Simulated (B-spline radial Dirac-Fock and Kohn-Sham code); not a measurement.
**Md⁸¹⁺: scattering cross sections and density moments**

System: Md⁸¹⁺ in the configuration [Ar] 3d2.

The run's input, task.json:

```json
{"items": [{
  "Z": 101,
  "q": 81,
  "cfg": [[1, 0, 2], [2, 0, 2], [2, 1, 6], [3, 0, 2], [3, 1, 6], [3, 2, 2]],
  "A": 258,
  "rrms": 5.8921,
  "do": ["scatter"],
  "s": [0.0, 0.04, 0.05, 0.06, 0.08, 0.1, 0.13, 0.16, 0.21, 0.26, 0.34, 0.43, 0.54, 0.69, 0.88, 1.12, 1.42, 1.81, 2.3, 2.93, 3.72, 4.73, 6.02],
  "pz": [0, 0.1, 0.2, 0.3, 0.4, 0.5, 0.6, 0.8, 1.0, 1.2, 1.4, 1.6, 1.8, 2.0, 2.5, 3.0, 4.0, 5.0, 7.0, 10.0, 15.0, 20.0, 30.0, 40.0, 60.0, 100.0],
  "hv_scatter": [8047.8, 10000, 20000, 30000, 100000, 200000, 500000, 1000000]
}]}
```

Launch: `python xray_run.py task.json out`

The computed values come from a radial finite-basis atomic code: Dirac-Fock densities.

| Quantity | Value |
| --- | --- |
| Sum of ⟨r⟩ | 1.616 bohr |
| Sum of ⟨r²⟩ | 0.1953 bohr² |
| Sum of ⟨1/r⟩ | 669.65 per bohr |
| Langevin diamagnetic susceptibility | -0.155 × 10⁻⁶ cm³/mol |
| Lamb shielding (α²/3)Σ⟨1/r⟩ | 11890 ppm |

Coherent scattering is the Thomson cross section weighted by f₀², without anomalous dispersion; incoherent scattering is Klein-Nishina weighted by S. The Lamb formula is the non-relativistic shielding expression. Electron correlation is left out. A dash stands where the photon energy is too low for the impulse approximation behind that column.

```
hν (keV)  coherent (b)  incoherent (b)  incoherent per electron (b)
  8.0478         258.2               –                            –
      10         254.1               –                            –
      20         223.5               –                            –
      30         185.5               –                            –
     100         53.88           5.168                        0.258
     200         19.55           5.871                        0.294
     500         4.214           5.126                        0.256
    1000         1.183           4.006                        0.200
```

Incoherent scattering overtakes coherent scattering between 200 and 500 keV.
